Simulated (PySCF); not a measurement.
Species: Au(SPMe3)Br, C₃H₉AuBrPS (singlet state).
SMILES: `C[P+](C)(C)[S-]->[Au][Br]`

Computed, not measured: PySCF 2.14.0, PBE0-D3(BJ)/def2-SVP geometry optimisation, gas phase, def2 core potentials past Kr.

Masses are those of the commonest isotopes; rigid-rotor values at the optimised geometry. 

**Question.** What are A, B and C (cm⁻¹)?

**Answer.** Ia = 266.00, Ib = 1438.75, Ic = 1561.15 u·Å²; 505379 MHz·u·Å²/I gives 1900, 351.3 and 323.7 MHz, that is A = 0.06337, B = 0.01172, C = 0.01080 cm⁻¹.

**Question.** Classify the top.

**Answer.** A near-prolate asymmetric top; Ray's κ = -0.965.

**Question.** What does the inertial defect say?

**Answer.** Not planar: Δ = Ic − Ia − Ib = -143.60 u·Å². For a rigid frame Δ = −2 Σ m c², so Σ m c² = 71.80 u·Å² lies off the ab plane: 21.19 from hydrogen and 50.61 from heavier atoms. The atom farthest from that plane is 2.36 Å away.

**Question.** Give the coordinates in the principal-axis frame, origin at the centre of mass.

**Answer.** The sense of each axis is arbitrary; atoms in the order of the calculation.
```tsv
atom	mass (u)	a (Å)	b (Å)	c (Å)
Au1	196.967	-0.390	0.371	0.001
S2	31.972	1.780	1.271	-0.005
P3	30.974	2.719	-0.510	0.001
C4	12.000	2.369	-1.522	-1.458
C5	12.000	4.505	-0.215	0.014
C6	12.000	2.341	-1.530	1.447
H7	1.008	2.969	-2.444	-1.439
H8	1.008	2.606	-0.936	-2.357
H9	1.008	1.297	-1.766	-1.469
H10	1.008	5.057	-1.166	0.024
H11	1.008	4.776	0.364	-0.879
H12	1.008	4.763	0.372	0.907
H13	1.008	1.271	-1.785	1.423
H14	1.008	2.544	-0.945	2.354
H15	1.008	2.951	-2.446	1.441
Br16	78.918	-2.577	-0.607	-0.002
```

**Question.** Where do the levels up to J = 3 lie, in cm⁻¹?

**Answer.** Above 0(0,0):
J = 1: 1(0,1) 0.0225, 1(1,1) 0.0742, 1(1,0) 0.0751
J = 2: 2(0,2) 0.0675, 2(1,2) 0.1183, 2(1,1) 0.1210, 2(2,1) 0.2760, 2(2,0) 0.2760
J = 3: 3(0,3) 0.1350, 3(1,3) 0.1844, 3(1,2) 0.1900, 3(2,2) 0.3436, 3(2,1) 0.3436, 3(3,1) 0.6041, 3(3,0) 0.6041
The levels of one J sum to (2J + 1)J(J + 1)(A + B + C)/3.

**Question.** Which lines would a microwave search look for?

**Answer.** The dipole components are |μa| = 10.72 D, |μb| = 3.00 D, |μc| = 0.00 D; the mirror of this Cs structure is the ab plane, so μc vanishes by symmetry (the 0.01 D computed is a residue) and there are no c-type lines. Intensities carry the squares of the components, which stand as 1.00 : 0.08 (a : b). Some of the stronger lines:

```
type  branch         J(Ka,Kc)   MHz  lower level (cm⁻¹)
   a       R  1(0,1) ← 0(0,0)   675               0.000
   a       R  2(0,2) ← 1(0,1)  1350               0.023
   a       R  2(1,1) ← 1(1,0)  1378               0.075
   a       R  4(0,4) ← 3(0,3)  2696               0.135
   a       R  4(3,2) ← 3(3,1)  2701               0.604
   a       R  4(3,1) ← 3(3,0)  2701               0.604
   a       R  4(2,2) ← 3(2,1)  2703               0.344
   a       R  5(1,5) ← 4(1,4)  3305               0.273
   a       R  5(0,5) ← 4(0,4)  3368               0.225
   a       R  5(2,4) ← 4(2,3)  3374               0.434
   a       R  5(4,1) ← 4(4,0)  3376               1.059
   a       R  5(3,3) ← 4(3,2)  3376               0.694
   a       R  5(3,2) ← 4(3,1)  3376               0.694
```

Stationary, but not proved a minimum. These are rigid-rotor constants of the computed structure; measured ground-state constants (B0) also hold zero-point vibration. A rigid rotor knows nothing of internal rotation, which can split or shift real lines. Quadrupole hyperfine structure (79Br) is left out.

Hardware: an Arm Neoverse V1 with one thread, shared host with 32 logical CPUs at a one-minute load of 20. Cost: 7.0 min of wall time, 0.91 GiB resident at most. This is the geometry optimisation.
